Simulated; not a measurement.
The numbers below are computed, except where a source is named.
Dy+, configuration [Xe] 4f10 6s1.

Code: a radial shooting solver on a logarithmic mesh with Libxc functionals. Model: scalar-relativistic Kohn-Sham, PBE, spin-polarised, spherical densities, point nucleus; open shells are filled with parallel spins first (spin-orbit coupling, left out, can overturn this in heavy ions).

Energy parts (eV):
total: -330812.72
kinetic: 356939.49
electron-nucleus: -809210.34
Hartree: 128614.46
exchange-correlation: -7156.34

Orbitals (lengths in bohr, moments of r in powers of bohr; r(max) is where P^2 peaks):
| orbital | occ. | eigenvalue (eV) | r(max) |
|---|---|---|---|
| 1s up | 1 | -53668.99 | 0.01337 |
| 1s down | 1 | -53668.98 | 0.01337 |
| 2s up | 1 | -8942.137 | 0.07603 |
| 2s down | 1 | -8942.098 | 0.07603 |
| 2p up | 3 | -7934.257 | 0.06168 |
| 2p down | 3 | -7934.228 | 0.06168 |
| 3s up | 1 | -1995.849 | 0.2154 |
| 3s down | 1 | -1994.295 | 0.2154 |
| 3p up | 3 | -1686.501 | 0.2117 |
| 3p down | 3 | -1684.951 | 0.2116 |
| 3d up | 5 | -1288.821 | 0.1730 |
| 3d down | 5 | -1287.637 | 0.1729 |
| 4s up | 1 | -401.1696 | 0.4940 |
| 4s down | 1 | -397.7181 | 0.4940 |
| 4p up | 3 | -299.3521 | 0.5160 |
| 4p down | 3 | -295.9361 | 0.5160 |
| 4d up | 5 | -160.7682 | 0.5346 |
| 4d down | 5 | -157.3909 | 0.5345 |
| 4f up | 7 | -10.7351 | 0.5385 |
| 4f down | 3 | -7.7728 | 0.5403 |
| 5s up | 1 | -56.1435 | 1.155 |
| 5s down | 1 | -54.3461 | 1.163 |
| 5p up | 3 | -32.3829 | 1.319 |
| 5p down | 3 | -31.0032 | 1.331 |
| 5d up | 0 | -7.2341 | 2.006 |
| 5d down | 0 | -6.2858 | 2.017 |
| 6s up | 1 | -9.2273 | 3.224 |
| 6s down | 0 | -8.1908 | 3.225 |
| 6p up | 0 | -5.7215 | 4.120 |
| 6p down | 0 | -4.6163 | 4.075 |

The highest occupied level is 4f down at -7.773 eV. The configuration is held as typed, so some empty levels lie below it. For comparison, the ionisation energy in NIST's Atomic Spectra Database is 11.65 eV (semi-empirical). In exact Kohn-Sham theory the highest level is minus the ionisation energy, but local and semilocal functionals leave it too shallow, through self-interaction and a potential that decays too fast; potentials with the right tail come closer.

Run time: the calculation behind this took 0.44 s (wall time) on one thread (processor not recorded).
